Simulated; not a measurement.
Species: the curium ion Cm3+. Configuration: [Rn] 5f6 7p1 (not the ground configuration).

All-electron calculation, scalar-relativistic Kohn-Sham, PBE, spin-polarised, spherical densities, finite nucleus; open shells are filled with parallel spins first (spin-orbit coupling, left out, can overturn this in heavy ions); Fermi nuclear charge, rms radius 5.8153 fm. Program: a radial shooting solver on a logarithmic mesh with Libxc functionals.

Energy parts (eV):
| part | energy |
|---|---|
| total | -848925.27 |
| kinetic | 1015832.23 |
| electron-nucleus | -2161620.91 |
| Hartree | 310707.58 |
| exchange-correlation | -13844.17 |

Orbitals (lengths in bohr, moments of r in powers of bohr; r(max) is where P^2 peaks; r(90%) holds 90 % of the orbital's charge):
| orbital | occ. | eigenvalue (eV) | <r^4> | r(90%) | r(max) | <r^2> |
|---|---|---|---|---|---|---|
| 1s up | 1 | -128735.0 | 1.558e-07 | 0.0238 | 0.007511 | 0.0002317 |
| 1s down | 1 | -128735.0 | 1.558e-07 | 0.0238 | 0.007511 | 0.0002317 |
| 2s up | 1 | -24502.62 | 0.00002087 | 0.0841 | 0.04519 | 0.003441 |
| 2s down | 1 | -24502.59 | 0.00002087 | 0.0841 | 0.04519 | 0.003441 |
| 2p up | 3 | -20058.81 | 0.00001985 | 0.0830 | 0.03909 | 0.003149 |
| 2p down | 3 | -20058.78 | 0.00001985 | 0.0830 | 0.03909 | 0.003149 |
| 3s up | 1 | -6299.616 | 0.0007341 | 0.204 | 0.1283 | 0.02205 |
| 3s down | 1 | -6298.844 | 0.0007339 | 0.204 | 0.1282 | 0.02205 |
| 3p up | 3 | -5077.997 | 0.0009045 | 0.215 | 0.1321 | 0.02404 |
| 3p down | 3 | -5077.183 | 0.0009043 | 0.215 | 0.1321 | 0.02404 |
| 3d up | 5 | -4083.674 | 0.0007025 | 0.203 | 0.1082 | 0.02010 |
| 3d down | 5 | -4083.036 | 0.0007023 | 0.203 | 0.1082 | 0.02009 |
| 4s up | 1 | -1672.256 | 0.01450 | 0.427 | 0.2849 | 0.1008 |
| 4s down | 1 | -1671.761 | 0.01450 | 0.427 | 0.2849 | 0.1008 |
| 4p up | 3 | -1273.640 | 0.02056 | 0.467 | 0.3065 | 0.1189 |
| 4p down | 3 | -1273.230 | 0.02055 | 0.467 | 0.3065 | 0.1189 |
| 4d up | 5 | -895.5195 | 0.02550 | 0.495 | 0.3091 | 0.1291 |
| 4d down | 5 | -895.0624 | 0.02546 | 0.495 | 0.3092 | 0.1290 |
| 4f up | 7 | -503.7381 | 0.02741 | 0.505 | 0.2662 | 0.1250 |
| 4f down | 7 | -503.0005 | 0.02730 | 0.504 | 0.2663 | 0.1249 |
| 5s up | 1 | -407.4422 | 0.2475 | 0.865 | 0.5857 | 0.4210 |
| 5s down | 1 | -404.9960 | 0.2450 | 0.863 | 0.5848 | 0.4189 |
| 5p up | 3 | -281.7398 | 0.4112 | 0.983 | 0.6528 | 0.5380 |
| 5p down | 3 | -278.5608 | 0.4066 | 0.980 | 0.6513 | 0.5348 |
| 5d up | 5 | -155.3195 | 0.7998 | 1.16 | 0.7316 | 0.7312 |
| 5d down | 5 | -151.5053 | 0.7947 | 1.16 | 0.7290 | 0.7276 |
| 6s up | 1 | -88.2910 | 5.310 | 1.86 | 1.223 | 1.938 |
| 6s down | 1 | -84.7329 | 5.535 | 1.88 | 1.228 | 1.975 |
| 6p up | 3 | -56.5719 | 11.90 | 2.28 | 1.452 | 2.866 |
| 6p down | 3 | -53.9045 | 12.64 | 2.32 | 1.466 | 2.949 |
| 5f up | 6 | -39.7953 | 4.527 | 1.79 | 0.9081 | 1.555 |
| 5f down | 0 | -35.9367 | 5.103 | 1.84 | 0.9059 | 1.627 |
| 7p up | 1 | -19.4647 | 306.7 | 5.14 | 3.453 | 14.92 |

The highest occupied level is 7p up at -19.465 eV. The configuration is held as typed, so some empty levels lie below it. The density falls to 0.001 e/bohr^3 at r = 4.47 bohr. The electron density at the nucleus is 9.65e+06 e/bohr^3 (large components only). Summed over all electrons, <r^2> = 61.33 bohr^2, which gives a Langevin (diamagnetic) susceptibility term of -48.6 x 10^-6 cm^3/mol. Spin moment in Bohr magnetons: 7. The spin density at the nucleus is -20.05 e/bohr^3 (1s -0.34, 2s -2.74, 3s -22.02, 4s 21.33, 5s -83.66, 6s 67.37).

Time and hardware: the calculation behind this needed 0.26 s (wall time) on one thread (processor not recorded).
